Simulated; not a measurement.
Cm3+, configuration [Rn] 5f7. Calculated with a radial shooting solver on a logarithmic mesh with Libxc functionals: scalar-relativistic Kohn-Sham, Slater X-alpha with alpha = 0.739, spin-unpolarised, spherical densities, finite nucleus; Fermi nuclear charge, rms radius 5.8153 fm.

Normalised radial functions P(r) = r R(r), r in bohr:

r             4f       5p       6s
0.002253  0.0000   0.0235   0.1197
0.003005  0.0000   0.0367   0.1327
0.00404   0.0000   0.0575   0.1412
0.005388  0.0001   0.0879   0.1403
0.007245  0.0002   0.1331   0.1243
0.009662  0.0004   0.1937   0.0877
0.01299   0.0012   0.2724   0.0245
0.01733   0.0034   0.3560  -0.0593
0.0233    0.0095   0.4233  -0.1505
0.03132   0.0253   0.4227  -0.2081
0.04177   0.0623   0.2966  -0.1809
0.05616   0.1475   0.0039  -0.0350
0.07491   0.3144  -0.3680   0.1749
0.1007    0.6151  -0.5978   0.2957
0.1343    1.0397  -0.3824   0.1457
0.1806    1.5174   0.2919  -0.2268
0.2409    1.8156   0.8306  -0.4056
0.3238    1.7383   0.5303  -0.0548
0.4319    1.2869  -0.5218   0.4873
0.5807    0.6876  -1.3805   0.4768
0.7745    0.2561  -1.3030  -0.2366
1.041     0.0576  -0.6728  -0.9405
1.4       0.0071  -0.1953  -0.9911
1.867     0.0004  -0.0316  -0.5922
2.511     0.0000  -0.0022  -0.2065
3.348     0.0000  -0.0001  -0.0414
4.502     0.0000  0.0000  -0.0038

4f: eigenvalue -498.92 eV, 0 radial nodes, <r> = 0.327 bohr, 90 % of the charge inside 0.503 bohr. 5p: eigenvalue -272.78 eV, 3 radial nodes at r = 0.0563, 0.161, 0.379 bohr, <r> = 0.691 bohr, 90 % of the charge inside 0.981 bohr. 6s: eigenvalue -80.242 eV, 5 radial nodes at r = 0.0142, 0.0591, 0.152, 0.333, 0.715 bohr, <r> = 1.34 bohr, 90 % of the charge inside 1.89 bohr.

Time and hardware: the calculation behind this took 0.34 s of wall time on one thread (processor not recorded).
